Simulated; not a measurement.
Ac12+, 77 electrons, occupied as [Xe] 4f14 5d9.

All-electron calculation, Dirac Kohn-Sham, BLYP, spin-unpolarised, spherical densities, finite nucleus; open shells fill j = l - 1/2 first; Fermi nuclear charge, rms radius 5.6697 fm. Program: a radial shooting solver on a logarithmic mesh with Libxc functionals.

Energy parts (Ry):
total: -51472.6924
kinetic: 61925.3527
electron-nucleus: -130815.2008
Hartree: 18308.0343
exchange-correlation: -890.8786

Orbitals (lengths in bohr, moments of r in powers of bohr):
| orbital | occ. | eigenvalue (Ry) | <r^4> |
|---|---|---|---|
| 1s1/2 | 2 | -7860.671 | 2.336e-07 |
| 2s1/2 | 2 | -1460.631 | 0.00003223 |
| 2p1/2 | 2 | -1408.622 | 0.00001858 |
| 2p3/2 | 4 | -1169.706 | 0.00003333 |
| 3s1/2 | 2 | -374.0641 | 0.001149 |
| 3p1/2 | 2 | -350.1773 | 0.0009793 |
| 3p3/2 | 4 | -295.6171 | 0.001501 |
| 3d3/2 | 4 | -256.8757 | 0.0009592 |
| 3d5/2 | 6 | -245.6148 | 0.001086 |
| 4s1/2 | 2 | -102.7284 | 0.02377 |
| 4p1/2 | 2 | -92.02799 | 0.02440 |
| 4p3/2 | 4 | -78.02931 | 0.03614 |
| 4d3/2 | 4 | -60.72820 | 0.03879 |
| 4d5/2 | 6 | -58.12913 | 0.04333 |
| 4f5/2 | 6 | -35.45347 | 0.04942 |
| 4f7/2 | 8 | -34.79676 | 0.05217 |
| 5s1/2 | 2 | -31.95439 | 0.4386 |
| 5p1/2 | 2 | -27.87142 | 0.5286 |
| 5p3/2 | 4 | -24.61398 | 0.7676 |
| 5d3/2 | 4 | -18.51522 | 1.229 |
| 5d5/2 | 5 | -18.00937 | 1.357 |

The highest occupied level is 5d5/2 at -245.03 eV. Summed over all electrons, <r^2> = 19.42 bohr^2, which gives a Langevin (diamagnetic) susceptibility term of -15.4 x 10^-6 cm^3/mol. The density falls to 0.001 e/bohr^3 at r = 2.17 bohr.

Cost: the calculation behind this took 0.17 s of wall time on one thread (processor not recorded).
